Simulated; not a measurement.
Reactions of `C=C[SiH2][S][AlH2]`.

Gas-phase electronic energies from the program, PBE0-D4/def2-TZVP geometries. CCSD(T)/CBS adds triple-zeta CCSD(T) − MP2 to the extrapolated MP2 energy (def2 sets, frozen cores). This one scheme is used for every species, atoms too. Functionals use def2-TZVPP. Open shells (•) are unrestricted, without spin–orbit coupling. Spin–orbit coupling would lower the free atoms: a little for Al, C, S, Si. One conformer a species, not always the lowest.

```json
{"reaction": "`C=C[SiH2][S][AlH2]` + `NCS` → `[AlH2][NH]CS` + `C=C[SiH2]S`", "PBE-D4 (kJ/mol)": "21", "CCSD/CBS(def2) (kJ/mol)": "20", "r2SCAN-D4 (kJ/mol)": "19"}
{"reaction": "`C=C[SiH2][S][AlH2]` → `[AlH2][C@H]1C[Si@@H]1S`", "PBE-D4 (kJ/mol)": "118", "CCSD/CBS(def2) (kJ/mol)": "142", "r2SCAN-D4 (kJ/mol)": "124"}
{"reaction": "`C=C[SiH2][S][AlH2]` + H₂S → `C=C[SiH2]S` + `[AlH2][SH]`", "PBE-D4 (kJ/mol)": "6", "CCSD/CBS(def2) (kJ/mol)": "5", "r2SCAN-D4 (kJ/mol)": "5"}
{"reaction": "`C=C[SiH2][S][AlH2]` + `C=CF` → `F/C=[CH]/[AlH2]` + `C=C[SiH2]S`", "PBE-D4 (kJ/mol)": "100", "CCSD/CBS(def2) (kJ/mol)": "103", "r2SCAN-D4 (kJ/mol)": "102"}
{"reaction": "`C=C[SiH2][S][AlH2]` → Al• + 2 C• + 7 H• + S• + Si•", "PBE-D4 (kJ/mol)": "4162", "CCSD/CBS(def2) (kJ/mol)": "4083", "r2SCAN-D4 (kJ/mol)": "4150"}
{"reaction": "`C=C[SiH2][S][AlH2]` + `CB(F)[SiH3]` → `CB(F)[SiH2][AlH2]` + `C=C[SiH2]S`", "PBE-D4 (kJ/mol)": "99", "CCSD/CBS(def2) (kJ/mol)": "114", "r2SCAN-D4 (kJ/mol)": "110"}
{"reaction": "`C=C[SiH2][S][AlH2]` + H–F → `F[SiH2][S][AlH2]` + `C=C`", "PBE-D4 (kJ/mol)": "-121", "CCSD/CBS(def2) (kJ/mol)": "-136", "r2SCAN-D4 (kJ/mol)": "-136"}
{"reaction": "`C=C[SiH2][S][AlH2]` + `CCCCC` → `C=CCCCCC` + `[AlH2][S][SiH3]`", "PBE-D4 (kJ/mol)": "38", "CCSD/CBS(def2) (kJ/mol)": "36", "r2SCAN-D4 (kJ/mol)": "38"}
```

**Question.** Give the CCSD(T)/CBS values in the same order. (Best estimate.)

**Answer.** Computed: 21, 139, 7, 104, 4141, 115, -131, 36 kJ/mol.

Largest T1 diagnostic: 0.018, for Al•.

Wall times of runs on species here (2 to 21 atoms): PBE-D4/def2-TZVPP single point (17 runs), 0.2 to 11 s each on 2 to 4 threads, plus one NVIDIA H100 GPU for 2 of the runs; CCSD(T)/def2-TZVPP single point (17 runs), 0.25 s to 4.1 min each on 2 to 4 threads, plus one NVIDIA H100 GPU for 2 of the runs. They ran on various AMD EPYC, Arm Neoverse and Intel Xeon processors (where recorded). Some hosts and some GPUs were shared, and the program was a development build.
